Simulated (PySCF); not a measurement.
Telling isomers of C6H10O apart by NMR

Non-relativistic Hamiltonian, single conformer, isolated molecule, one averaged value for each set of equivalent atoms. Shieldings: GIAO PBE0/pcSseg-1; geometry from GFN2-xTB; PySCF 2.14.

Scale: TMS for 1H and 13C (reference shieldings calculated alike). Where no couplings were computed, multiplicities follow the n + 1 count of equivalent neighbours, and m marks all less simple cases (inequivalent or close neighbours, rings, F or P nearby). Shifts are as computed. Against solution values, carbons near 30 ppm lie about +3 ppm off and those near 130 ppm about +5 ppm. Of 1313 compounds with measured shifts, 239 miss one by over three times the rms of a fit or turn the order of signals round; such compounds aren't used in these exercises.

(1) Tabulate the signals of `C=CCC(=C)OC`, `C=C1CC(OC)C1`, `CO[C@@H]1C=C[C@@H]1C` and their relative energies.

(2) What is the quickest way to tell C=CCC(=C)OC from CO[C@@H]1C=C[C@@H]1C?

(3) What is the quickest way to tell C=CCC(=C)OC from C=C1CC(OC)C1?

(4) What is the quickest way to tell C=C1CC(OC)C1 from CO[C@@H]1C=C[C@@H]1C?

Answers

(1) 
```tsv
SMILES	carbon types	δC	δH	E rel. (kcal/mol)
C=CCC(=C)OC	1×C 1×CH 3×CH2 1×CH3	172.4, 146.4, 120.2, 83.9, 56.1, 48.0	6.37 (m, 1H), 5.31 (m, 1H), 5.22 (m, 1H), 4.09 (br s, 1H), 3.79 (br s, 1H), 3.71 (s, 3H), 2.84 (d, 2H)	0.0
C=C1CC(OC)C1	1×C 1×CH 3×CH2 1×CH3	150.5, 115.1, 73.2, 57.7, 40.9	5.31 (s, 2H), 3.78 (m, 1H), 3.37 (s, 3H), 2.95 (m, 2H), 2.82 (m, 2H)	3.8
CO[C@@H]1C=C[C@@H]1C	4×CH 2×CH3	155.2, 144.8, 82.4, 58.2, 47.6, 17.7	6.69 (m, 1H), 6.66 (m, 1H), 4.25 (m, 1H), 3.52 (s, 3H), 3.07 (m, 1H), 1.16 (d, 3H)	8.6
```

Energies are electronic energies at PBE0/pcSseg-1 on these geometries, without zero-point or thermal terms, each for the one conformer computed, which needn't be the lowest.

(2) Both give the same number of carbon signals, but DEPT or the intensities differ. The first has an alkene carbon bearing oxygen (C) at 172.4 ppm, the second an allylic sp3 CH bonded to O at 82.4 ppm. Their most deshielded carbons lie at 172.4 and 155.2 ppm.

(3) Count the carbon signals: 6 against 5. The first has an alkene CH at 146.4 ppm, the second an sp3 CH bonded to O at 73.2 ppm. Their most deshielded carbons lie at 172.4 and 150.5 ppm. In the proton spectra the most deshielded non-exchanging signals are 6.37 (m, 1H) and 5.31 (s, 2H).

(4) Count the carbon signals: 5 against 6. The first has a fully substituted alkene carbon (C) at 150.5 ppm, the second an alkene CH at 155.2 ppm. In the proton spectra the most deshielded non-exchanging signals are 5.31 (s, 2H) and 6.69 (m, 1H).

Run times: 3 timed runs behind this (PBE0/pcSseg-1 NMR shielding; inputs of 17 atoms) took 13 to 29 s of wall time each, on one thread of various AMD EPYC and Intel Xeon processors. The hosts were shared with other jobs, which can slow a run.
